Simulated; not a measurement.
Species: Rf III. Configuration: [Xe] 4f14 5d10 5f14 6p6 7s2 6f2 (not the ground configuration).

Calculated with a radial shooting solver on a logarithmic mesh with Libxc functionals: scalar-relativistic Kohn-Sham, BLYP, spin-polarised, spherical densities, point nucleus; open shells are filled with parallel spins first (spin-orbit coupling, left out, can overturn this in heavy ions).

Energy parts (hartree):
total: -38518.3229
kinetic: 48603.1925
electron-nucleus: -100418.4995
Hartree: 13890.2389
exchange-correlation: -593.2549

Orbitals (lengths in bohr, moments of r in powers of bohr; <r^-3> diverges for s and p1/2; r(90%) holds 90 % of the orbital's charge):
| orbital | occ. | eigenvalue (hartree) | r(90%) | <r^-3> |
|---|---|---|---|---|
| 1s down | 1 | -5819.986 | 0.0211 | - |
| 1s up | 1 | -5819.986 | 0.0211 | - |
| 2s down | 1 | -1144.848 | 0.0739 | - |
| 2s up | 1 | -1144.848 | 0.0739 | - |
| 2p down | 3 | -898.5606 | 0.0752 | 81850 |
| 2p up | 3 | -898.5606 | 0.0752 | 81850 |
| 3s up | 1 | -300.9621 | 0.180 | - |
| 3s down | 1 | -300.9617 | 0.180 | - |
| 3p up | 3 | -234.5317 | 0.194 | 20870 |
| 3p down | 3 | -234.5314 | 0.194 | 20870 |
| 3d up | 5 | -188.4548 | 0.183 | 2028 |
| 3d down | 5 | -188.4545 | 0.183 | 2028 |
| 4s up | 1 | -83.06163 | 0.373 | - |
| 4s down | 1 | -83.06145 | 0.373 | - |
| 4p up | 3 | -61.53284 | 0.414 | 5846 |
| 4p down | 3 | -61.53270 | 0.414 | 5846 |
| 4d up | 5 | -43.97196 | 0.437 | 529.7 |
| 4d down | 5 | -43.97179 | 0.437 | 529.7 |
| 4f up | 7 | -26.67523 | 0.436 | 123.3 |
| 4f down | 7 | -26.67494 | 0.436 | 123.3 |
| 5s up | 1 | -20.77566 | 0.738 | - |
| 5s down | 1 | -20.77482 | 0.738 | - |
| 5p up | 3 | -13.79540 | 0.850 | 1563 |
| 5p down | 3 | -13.79444 | 0.850 | 1563 |
| 5d up | 5 | -7.65581 | 0.994 | 120.7 |
| 5d down | 5 | -7.65492 | 0.994 | 120.7 |
| 6s up | 0 | -4.20699 | 1.58 | - |
| 6s down | 0 | -4.20640 | 1.58 | - |
| 6p up | 3 | -2.47618 | 1.97 | 275.4 |
| 6p down | 3 | -2.47392 | 1.97 | 276.1 |
| 5f up | 7 | -2.02999 | 1.40 | 17.17 |
| 5f down | 7 | -2.02907 | 1.40 | 17.18 |
| 6d up | 0 | -1.06605 | 2.83 | 13.13 |
| 6d down | 0 | -1.05635 | 2.80 | 13.39 |
| 7s up | 1 | -1.02218 | 3.59 | - |
| 7s down | 1 | -1.00185 | 3.56 | - |
| 7p up | 0 | -0.65293 | 4.64 | 46.15 |
| 7p down | 0 | -0.62433 | 4.62 | 47.37 |
| 6f up | 2 | -0.28799 | 6.32 | 0.4835 |

The highest occupied level is 6f up at -7.837 eV. The configuration is held as typed, so some empty levels lie below it. Summed over all electrons, <r^2> = 92.92 bohr^2, which gives a Langevin (diamagnetic) susceptibility term of -73.6 x 10^-6 cm^3/mol. Spin moment in Bohr magnetons: 2.

Timing: the calculation behind this took 0.46 s (wall time) on one thread (processor not recorded).
